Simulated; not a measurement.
Results of a calculation; reference values are marked as such.
Isoelectronic series with 16 electrons, each ion in its NIST ground configuration. Code: a radial shooting solver on a logarithmic mesh with Libxc functionals. Model: Dirac Kohn-Sham, PBE, spin-unpolarised, spherical densities, finite nucleus; open shells fill j = l - 1/2 first; Fermi nuclear charge, rms radius of each element as measured or else 0.836 A^(1/3) + 0.57 fm. Total energies (hartree) and mean radii <r> (bohr) (* marks an orbital that is empty in some or all of the ions):

ion,configuration,E (hartree),3d5/2*,3d3/2*,3p3/2,3p1/2,3s1/2,2p3/2
Dy50+,[Ne] 3s2 3p4,-9706.6057,0.1870,0.1838,0.2134,0.2030,0.2152,0.08030
Tm53+,[Ne] 3s2 3p4,-10715.0166,0.1773,0.1739,0.2023,0.1915,0.2033,0.07640
Hf56+,[Ne] 3s2 3p4,-11783.5555,0.1686,0.1651,0.1923,0.1811,0.1925,0.07285
Re59+,[Ne] 3s2 3p4,-12914.7266,0.1606,0.1570,0.1832,0.1714,0.1825,0.06959
Pt62+,[Ne] 3s2 3p4,-14111.1205,0.1534,0.1496,0.1749,0.1626,0.1733,0.06659
Tl65+,[Ne] 3s2 3p4,-15375.7766,0.1468,0.1428,0.1672,0.1543,0.1648,0.06382
Po68+,[Ne] 3s2 3p4,-16712.0002,0.1407,0.1366,0.1601,0.1467,0.1569,0.06126
Fr71+,[Ne] 3s2 3p4,-18123.5320,0.1351,0.1308,0.1536,0.1396,0.1495,0.05888
Th74+,[Ne] 3s2 3p4,-19614.9119,0.1299,0.1255,0.1475,0.1329,0.1425,0.05666
Np77+,[Ne] 3s2 3p4,-21191.6372,0.1250,0.1205,0.1418,0.1266,0.1360,0.05458
Cm80+,[Ne] 3s2 3p4,-22858.4202,0.1206,0.1158,0.1365,0.1206,0.1298,0.05264
No86+,[Ne] 3s2 3p4,-26491.3925,0.1124,0.1074,0.1269,0.1096,0.1184,0.04910
Db89+,[Ne] 3s2 3p4,-28473.7548,0.1088,0.1036,0.1226,0.1044,0.1131,0.04748
Hs92+,[Ne] 3s2 3p4,-30581.3164,0.1053,0.09999,0.1184,0.09948,0.1080,0.04595

Estimate the row of Es83+ ([Ne] 3s2 3p4).

Answer. E (hartree) -24622.5559; 3d5/2* 0.1164; 3d3/2* 0.1115; 3p3/2 0.1316; 3p1/2 0.1150; 3s1/2 0.1239; 2p3/2 0.05081.

Time and hardware: 15 timed runs behind this took 0.05 s of wall time each, on one thread (processor not recorded).
